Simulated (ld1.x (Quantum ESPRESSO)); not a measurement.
Pseudopotential generation for O: PAW, PBE, scalar-relativistic.

ld1.x (Quantum ESPRESSO) 7.5 was run on this input:

```
&input
   title='O', zed=8., rel=1, dft='PBE', iswitch=3,
   config='[He] 2s1 2p5 3d-2',
   nld=3, rlderiv=1.50, eminld=-4.0, emaxld=5.0, deld=0.02
 /
 &inputp
   pseudotype=3, lpaw=.true., tm=.true., lloc=-1, rcloc=0.80,
   nlcc=.true., new_core_ps=.true., rcore=0.55,
   which_augfun='GAUSS', rmatch_augfun=0.45,
   file_pseudopw='O.UPF', file_wfcaegen='ae.wfc', file_wfcncgen='nc.wfc', file_beta='beta', file_chi='chi', file_wfcusgen='us.wfc'
 /
6
2S  1  0   1.00   0.00  0.60  0.65  0.0
2S  1  0   0.00   3.50  0.60  0.65  0.0
2P  2  1   5.00   0.00  1.20  1.35  0.0
2P  2  1   0.00   0.60  1.20  1.35  0.0
3D  3  2  -2.00   0.10  1.00  1.30  0.0
3D  3  2  -2.00   2.35  1.00  1.30  0.0
 &test
   configts(1)='2s1 2p5'
 /
```

Command:

```bash
ld1.x < O.in > O.out
```

Resulting log (shortened: banner, matrices, multipoles, cross overlaps and the repeated all-electron block are left out):

```
Program LD1 v.7.5
     --------------------------- All-electron run ----------------------------

     O
     scalar relativistic calculation

     atomic number is  8.00
     dft =PBE   lsd =0 sic =0 latt =0  beta=0.20 tr2=1.0E-14
     Exchange-correlation= PBE
                           (   1   4   3   4   0   0   0)
     mesh =1095 r(mesh) =  99.04343 a.u. xmin = -7.00 dx = 0.01250
     1 Ry =  13.60569312 eV, c = 137.03599908

     n l     nl                  e(Ry)          e(Ha)          e(eV)
     1 0     1S 1( 2.00)       -37.8824       -18.9412      -515.4167
     2 0     2S 1( 1.00)        -1.7948        -0.8974       -24.4202
     2 1     2P 1( 5.00)        -0.6947        -0.3473        -9.4515

     final scf error:  3.6E-15 reached in  24 iterations

     Etot =    -148.905334 Ry,     -74.452667 Ha,   -2025.960273 eV

     Ekin =     148.691471 Ry,      74.345736 Ha,    2023.050531 eV
     Encl =    -353.722717 Ry,    -176.861358 Ha,   -4812.642734 eV
     Eh   =      72.535470 Ry,      36.267735 Ha,     986.895347 eV
     Exc  =     -16.409558 Ry,      -8.204779 Ha,    -223.263416 eV

     normalization and overlap integrals

     s(1S/1S) =  1.000000  <r> =   0.1994  <r2> =    0.0538  r(max) =   0.1298
     s(2S/2S) =  1.000000  <r> =   1.1376  <r2> =    1.5741  r(max) =   0.8677
     s(2P/2P) =  1.000000  <r> =   1.2578  <r2> =    2.1039  r(max) =   0.8151

     ------------------------ End of All-electron run ------------------------

     --------------------- Generating PAW atomic setup --------------------

      Generating local potential from pseudized AE potential:
      Matching radius rcloc =   0.8000

      Local pseudo, rcloc= 0.795 Estimated cut-off energy=    38.06 Ry

      Computing core charge for nlcc:

       r > 0.55 : true rho core
      Core charge pseudized with two Bessel functions
      Integrated core pseudo-charge :   0.50
      Wfc-us  2S rcutus= 0.651  Estimated cut-off energy=    97.62 Ry
      Wfc-us  2S rcutus= 0.651  Estimated cut-off energy=   104.81 Ry
      Wfc-us  2P rcutus= 1.344  Estimated cut-off energy=    43.15 Ry
      Wfc-us  2P rcutus= 1.344  Estimated cut-off energy=    51.25 Ry
      Wfc-us  3D rcutus= 1.311  Estimated cut-off energy=    59.14 Ry
      Wfc-us  3D rcutus= 1.311  Estimated cut-off energy=    61.31 Ry

     Required augmentation: GAUSS   radius:    0.450000
     Message from routine us2paw:
     GAUSS augmentation functions are ususally harder than BESSEL; use BESSEL instead unless you have discontinuity in local potential

     Estimated PAW energy =  -40.061922 Ryd

     ------------------- End of pseudopotential generation -------------------

     Computing logarithmic derivative in   1.49455
     Computing logarithmic derivative in   1.49455
     Computing the partial wave expansion
     R is outside the sphere for l=    0 j= 0.00
     R is outside the sphere for l=    0 j= 0.00
     R is outside the sphere for l=    1 j= 0.00
     R is outside the sphere for l=    1 j= 0.00
     R is outside the sphere for l=    2 j= 0.00
     R is outside the sphere for l=    2 j= 0.00

     ---------------------- Testing the pseudopotential ----------------------

     O
     scalar relativistic calculation

     atomic number is  8.00   valence charge is  6.00
     dft = SLA  PW   PBX  PBC   lsd =0 sic =0 latt =0  beta=0.20 tr2=1.0E-14
     mesh =1095 r(mesh) =  99.04343 xmin = -7.00 dx = 0.01250

     n l     nl             e AE (Ry)        e PS (Ry)    De AE-PS (Ry)
     1 0     2S   1( 1.00)       -1.79485       -1.79489        0.00004
     2 1     2P   1( 5.00)       -0.69467       -0.69468        0.00001

     eps = 5.7E-16  iter =  4

     Etot =    -148.905334 Ry,     -74.452667 Ha,   -2025.960273 eV
     Etotps =   -40.061982 Ry,     -20.030991 Ha,    -545.071027 eV

     Ekin =      31.988551 Ry,      15.994275 Ha,     435.226406 eV
     Encl =     -82.780112 Ry,     -41.390056 Ha,   -1126.280798 eV
     Ehrt =      27.139134 Ry,      13.569567 Ha,     369.246731 eV
     Ecxc =     -16.409555 Ry,      -8.204777 Ha,    -223.263365 eV
     (Ecc =      -0.954501 Ry,      -0.477250 Ha,     -12.986642 eV)

     ---------------------- End of pseudopotential test ----------------------
```

The ghost test of this file was not conclusive. Its overlap operator is not positive definite in a basis up to 400 Ry (lowest eigenvalue d -5.42), so the file is unfit for use: the generalised eigenproblem breaks down once the basis is large enough, and its test numbers describe a broken file.

Generation and configuration tests took about 1.4 s on one core of a shared server CPU.

Transferability test of the new file with ld1.x, input:

```
&input
   title='O', zed=8., rel=1, dft='PBE', iswitch=2,
   config='[He] 2s1 2p5 3d-2'
 /
 &test
   file_pseudo='O.UPF', nconf=8,
   configts(1)='2s1 2p5',
   configts(2)='2s2 2p4',
   configts(3)='2s2 2p3',
   configts(4)='2s2 2p2',
   configts(5)='2s2 2p4.3',
   configts(6)='2s2 2p3.5',
   configts(7)='2s1 2p4',
   configts(8)='2s0 2p6'
 /
```

```bash
ld1.x < O.test.in > O.test.out
```

Pseudopotential blocks of its output, shortened (energy terms left out):

```
     ---------------------- Testing the pseudopotential ----------------------

     n l     nl             e AE (Ry)        e PS (Ry)    De AE-PS (Ry)
     1 0     2S   1( 1.00)       -1.79485       -1.79489        0.00004
     2 1     2P   1( 5.00)       -0.69467       -0.69468        0.00001

     eps = 5.7E-16  iter =  4

     Etot =    -148.905333 Ry,     -74.452667 Ha,   -2025.960272 eV
     Etotps =   -40.061982 Ry,     -20.030991 Ha,    -545.071027 eV

     ---------------------- End of pseudopotential test ----------------------

          ---------------------- Testing the pseudopotential ----------------------

     n l     nl             e AE (Ry)        e PS (Ry)    De AE-PS (Ry)
     1 0     2S   1( 2.00)       -1.76114       -1.76120        0.00006
     2 1     2P   1( 4.00)       -0.66375       -0.66376        0.00001

     eps = 4.4E-15  iter = 13

     Etot =    -150.004152 Ry,     -75.002076 Ha,   -2040.910457 eV
     Etotps =   -41.160863 Ry,     -20.580431 Ha,    -560.022070 eV
     dEtot_ae =      -1.098818 Ry
     dEtot_ps =      -1.098881 Ry,   Delta E=       0.000063 Ry

     ---------------------- End of pseudopotential test ----------------------

          ---------------------- Testing the pseudopotential ----------------------

     n l     nl             e AE (Ry)        e PS (Ry)    De AE-PS (Ry)
     1 0     2S   1( 2.00)       -2.91523       -2.91515       -0.00008
     2 1     2P   1( 3.00)       -1.79705       -1.79687       -0.00018

     eps = 6.9E-15  iter = 14

     Etot =    -148.796508 Ry,     -74.398254 Ha,   -2024.479622 eV
     Etotps =   -39.953263 Ry,     -19.976631 Ha,    -543.591832 eV
     dEtot_ae =       0.108826 Ry
     dEtot_ps =       0.108719 Ry,   Delta E=       0.000107 Ry

     ---------------------- End of pseudopotential test ----------------------

          ---------------------- Testing the pseudopotential ----------------------

     n l     nl             e AE (Ry)        e PS (Ry)    De AE-PS (Ry)
     1 0     2S   1( 2.00)       -4.28836       -4.28851        0.00015
     2 1     2P   1( 2.00)       -3.17823       -3.17831        0.00008

     eps = 8.1E-15  iter = 16

     Etot =    -146.327963 Ry,     -73.163981 Ha,   -1990.893355 eV
     Etotps =   -37.484754 Ry,     -18.742377 Ha,    -510.006064 eV
     dEtot_ae =       2.577371 Ry
     dEtot_ps =       2.577227 Ry,   Delta E=       0.000144 Ry

     ---------------------- End of pseudopotential test ----------------------

          ---------------------- Testing the pseudopotential ----------------------

     n l     nl             e AE (Ry)        e PS (Ry)    De AE-PS (Ry)
     1 0     2S   1( 2.00)       -1.46858       -1.46867        0.00009
     2 1     2P   1( 4.30)       -0.38148       -0.38152        0.00004

     eps = 3.5E-15  iter = 23

     Etot =    -150.160161 Ry,     -75.080080 Ha,   -2043.033064 eV
     Etotps =   -41.316888 Ry,     -20.658444 Ha,    -562.144897 eV
     dEtot_ae =      -1.254827 Ry
     dEtot_ps =      -1.254906 Ry,   Delta E=       0.000079 Ry

     ---------------------- End of pseudopotential test ----------------------

          ---------------------- Testing the pseudopotential ----------------------

     n l     nl             e AE (Ry)        e PS (Ry)    De AE-PS (Ry)
     1 0     2S   1( 2.00)       -2.30727       -2.30725       -0.00002
     2 1     2P   1( 3.50)       -1.19639       -1.19629       -0.00009

     eps = 4.2E-15  iter = 20

     Etot =    -149.542165 Ry,     -74.771082 Ha,   -2034.624804 eV
     Etotps =   -40.698875 Ry,     -20.349438 Ha,    -553.736408 eV
     dEtot_ae =      -0.636831 Ry
     dEtot_ps =      -0.636894 Ry,   Delta E=       0.000062 Ry

     ---------------------- End of pseudopotential test ----------------------

          ---------------------- Testing the pseudopotential ----------------------

     n l     nl             e AE (Ry)        e PS (Ry)    De AE-PS (Ry)
     1 0     2S   1( 1.00)       -2.92540       -2.92532       -0.00008
     2 1     2P   1( 4.00)       -1.80506       -1.80493       -0.00013

     eps = 5.5E-15  iter =  9

     Etot =    -147.677224 Ry,     -73.838612 Ha,   -2009.250990 eV
     Etotps =   -38.833888 Ry,     -19.416944 Ha,    -528.361966 eV
     dEtot_ae =       1.228110 Ry
     dEtot_ps =       1.228093 Ry,   Delta E=       0.000016 Ry

     ---------------------- End of pseudopotential test ----------------------

          ---------------------- Testing the pseudopotential ----------------------

     n l     nl             e AE (Ry)        e PS (Ry)    De AE-PS (Ry)
     1 0     2S   1( 0.00)       -1.82640       -1.82644        0.00004
     2 1     2P   1( 6.00)       -0.72363       -0.72360       -0.00003

     eps = 1.0E-14  iter =  8

     Etot =    -147.803835 Ry,     -73.901918 Ha,   -2010.973626 eV
     Etotps =   -38.960412 Ry,     -19.480206 Ha,    -530.083408 eV
     dEtot_ae =       1.101498 Ry
     dEtot_ps =       1.101570 Ry,   Delta E=      -0.000072 Ry

     ---------------------- End of pseudopotential test ----------------------
```
